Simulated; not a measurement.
The numbers below are computed, except where a source is named.
Species: Th9+. Configuration: [Hg] 6p1 (the NIST ground configuration). Code: a radial shooting solver on a logarithmic mesh with Libxc functionals. Model: scalar-relativistic Kohn-Sham, BLYP, spin-polarised, spherical densities, finite nucleus; open shells are filled with parallel spins first (spin-orbit coupling, left out, can overturn this in heavy ions); Fermi nuclear charge, rms radius 5.7848 fm. Some entries of the table are withheld. Estimate them.

orbital,occ.,eigenvalue (eV),<r^2> (bohr^2),r(max) (bohr)
1s up,1,-110033.8,0.0002786,0.008453
1s down,1,-110033.7,0.0002786,0.008453
2s up,1,-20499.19,0.004174,0.04996
2s down,1,-20499.16,0.004174,0.04996
2p up,3,-17186.60,0.003689,0.04243
2p down,3,-17186.56,0.003689,0.04243
3s up,1,-5222.247,0.02673,0.1412
3s down,1,-5222.213,0.02673,0.1412
3p up,3,-4296.768,0.02842,0.1434
3p down,3,-4296.729,0.02842,0.1434
3d up,5,-3463.431,0.02363,0.1171
3d down,5,-3463.395,0.02363,0.1171
4s up,1,-1396.396,0.1241,0.3149
4s down,1,-1396.339,0.1241,0.3149
4p up,3,-1093.536,0.1442,0.3355
4p down,3,-1093.476,0.1442,0.3355
4d up,5,-778.5257,0.1580,0.3389
4d down,5,-778.4606,0.1579,0.3389
4f up,7,-441.2744,0.1605,0.2960
4f down,7,-441.2058,0.1605,0.2960
5s up,1,-393.1188,0.5402,0.6588
5s down,1,-392.9676,0.5401,0.6589
5p up,3,-300.1967,0.6829,0.7308
5p down,3,-300.0337,0.6821,0.7309
5d up,5,-199.3872,0.9429,(1)
5d down,5,-199.1133,0.9389,(2)
6s up,1,-147.0804,2.254,1.363
6s down,1,-145.9744,2.246,1.359
6p up,1,-119.6695,2.947,1.559
6p down,0,-118.4349,2.954,1.556

Answer. 
(1) 5d up r(max) (bohr): 0.8294
(2) 5d down r(max) (bohr): 0.8291

The calculation behind this took 0.4 s of wall time on one thread (processor not recorded).
